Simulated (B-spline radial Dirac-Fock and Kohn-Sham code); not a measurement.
Elastic scattering of 262 eV electrons by the Lv atom

Calculated with a radial finite-basis atomic code, using relativistic (Dirac) partial waves in the static field of the Dirac-Fock atom with Furness-McCarthy exchange, without polarisation or absorption potentials. Below a few hundred eV the neglected polarisation potential matters, most of all at small angles.

```tsv
θ (°)	dσ/dΩ (a₀²/sr)	Sherman function
5	167	0.005
10	83.7	0.015
15	32.5	0.031
20	9.99	0.055
25	2.16	0.044
30	0.595	-0.353
35	0.960	-0.351
40	1.31	-0.244
45	1.15	-0.193
50	0.688	-0.153
55	0.275	-0.062
60	0.0727	0.342
65	0.0438	0.533
70	0.0683	-0.073
75	0.0723	-0.552
80	0.0670	-0.965
85	0.102	-0.689
90	0.197	-0.292
95	0.306	-0.105
100	0.354	-0.012
105	0.295	0.055
110	0.160	0.151
115	0.0402	0.478
120	0.0260	0.213
125	0.141	-0.074
130	0.314	-0.072
135	0.425	-0.064
140	0.385	-0.065
145	0.209	-0.087
150	0.0347	-0.301
155	0.0532	-0.089
160	0.402	-0.005
165	1.07	-0.001
170	1.87	-0.001
175	2.52	0.000
```

The total elastic cross section is 27.7 a₀², the first transport cross section 4.03 a₀² and the second, weighted with (3/2) sin²θ, 4.41 a₀². The mean deflection is ⟨1 − cos θ⟩ = 0.145, and 6.5 % of the collisions scatter beyond 90°.

On this grid of angles the cross section has minima near 30°, 65°, 80°, 120°, 150°, from interference among the few low partial waves with large phase shifts.

Phase shifts modulo π (rad) for κ = −1 to −5: 0.367, 0.657, 1.147, 1.265, 0.834.
